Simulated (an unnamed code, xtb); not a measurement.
Molecule: HfF, net charge 0, quartet state. The spin state was set by rule; other spins were not relaxed. SMILES: [F][Hf]

Atoms: Hf1, F2. Bonds: Hf1-F2.

Optimised bond lengths (Å) and angles (degrees) at several levels: GFN-FF with xtb; r2SCAN/def2-TZVP with the unnamed code; B3LYP-D3(BJ)/def2-TZVP with the unnamed code.

| coordinate | GFN-FF | r2SCAN/def2-TZVP | B3LYP-D3(BJ)/def2-TZVP |
|---|---|---|---|
| Hf1-F2 | 1.850 | 1.900 | 1.910 |
